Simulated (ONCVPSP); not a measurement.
## Building the ONCV potential for chromium (LDA (Perdew-Zunger), scalar-relativistic).

- Element: chromium (Cr)
- Generator: ONCVPSP 4.0.1
- Type: optimised norm-conserving Vanderbilt (ONCV)
- Functional: LDA (Perdew-Zunger)
- Relativity: scalar-relativistic
- Frozen core: [Ar]
- Valence charge: 6
- Reference configuration: 3d5.5 4s0.5
- Partial waves: 4s: rc 2.30 bohr, ncon 5, nbas 8, qcut 2.8 1/bohr, 2 projectors, debl 1.7 Ha; p scattering state at 0.28 Ha: rc 2.45 bohr, ncon 3, nbas 6, qcut 3.9 1/bohr, 2 projectors, debl 3.4 Ha; 3d: rc 1.85 bohr, ncon 4, nbas 9, qcut 8.9 1/bohr, 1 projector; f scattering state at 0.11 Ha: rc 2.00 bohr, ncon 3, nbas 7, qcut 6.2 1/bohr, 2 projectors, debl 0.5 Ha
- Local potential: polynomial inside 1.65 bohr (lpopt 1, dvloc0 2 Ha)
- Core correction: Teter function, fcfact 2.75, rcfact 1.8

All-electron outer shells of the reference configuration (LDA (Perdew-Zunger), scalar-relativistic, ld1.x):

| shell | level (eV) | outermost node (bohr) | outermost maximum (bohr) |
| --- | --- | --- | --- |
| 3p | -44.06 | 0.33 | 0.80 |
| 4s | -3.91 | 1.13 | 2.78 |
| 3d | -2.14 | – | 0.85 |

Problem. Does the generator finish with these settings?

Solution. Yes, a potential is produced and its reference levels are reproduced.

Problem. Estimate the cutoffs (Ha) at which the residual kinetic energy of the hardest occupied pseudo-wave falls to 1 and 0.1 mHa per electron.

Solution. 29 Ha and 34 Ha.

Problem. What does a ghost test show?

Solution. No bound ghost flagged; GHOST(+) flagged for s at 68.0 eV.

Problem. Which valence shell sets the plane-wave cutoff?

Solution. 3d: 29 Ha for 1 mHa per electron, against 3 Ha for 4s.

Its largest configuration-test error is -164 meV (3d4 4s1). 1 of 4 tests not solved or not reliable.

Time and hardware: the ONCVPSP run behind this took 4.3 s of wall time on one thread (processor not recorded).
